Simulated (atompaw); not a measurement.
## PBEsol PAW (atompaw) dataset for I (Z = 53), scalar-relativistic all-electron reference.

atompaw 4.2.0.5 was run on this input:

```
I 53
GGA-PBESOL scalarrelativistic loggrid 1500 logderivrange -4 5 226
5 5 4 0 0 0
5 1 4.5
0 0 0
c
c
c
c
v
c
c
c
v
c
c
1
1.90 1.65 1.35 1.50
y
-1.1
n
y
-0.15
n
custom polynom vanderbiltortho sinc
2 0 troulliermartins
1.90
1.75
1.90
1.90
PWSCFOUT
UPFDX 0.0125d0 UPFXMIN -7.d0 UPFZMESH 53.d0
END
```

Command:

```bash
atompaw < I.input > I.log
```

Resulting log (summary file):

```
[... start of the log left out ...]
   5  1      4.5000000E+00 -8.1674930E-01

 Total energy
   Total                    :   -14226.51887479296420
   Valence                  :     -372.46711241960003

 PAW parameters:
       lmax =            1
         rc =    1.9033862894936897
        irc =         1072
   rc_shape =    1.6551170906778561
    rc_vloc =    1.3538592840209394
    rc_core =    1.5034819481721216
   Vloc: Norm-conserving Troullier-Martins with l= 2;e=   0.0000E+00
   Projector type: polynomial pseudization + Vanderbilt ortho.
   Sinc^2 compensation charge shape zeroed at   1.6551E+00

 Number of basis functions     4
 No.   n  nodes  l      Energy         Cp coeff         Occ
  1    5    4    0   -0.1598297E+01 -0.9897767E+00  0.2000000E+01
  2  999    5    0   -0.1100000E+01 -0.6563255E+00  0.0000000E+00
  3    5    3    1   -0.8167493E+00 -0.8172968E+02  0.4500000E+01
  4  999    4    1   -0.1500000E+00 -0.2739370E+02  0.0000000E+00

 Eigenvalues of overlap operator (in the basis of projectors):
    1       -1.85823946E+01
    2        1.64141130E+00
    3        1.95793076E+02
    4        2.74272455E+05

The overlap operator has at least one negative eigenvalue!
It might be not positive definite...
Program is stopping.
This probably means that your projectors are too similar
or that your PAW basis is incomplete.
Advice: try to change your input parameters (f.i. : reference energies).
```

The run stopped because the overlap operator built from these waves and projectors is not positive definite.

The run took about 4.9 s on one core of a shared server CPU.
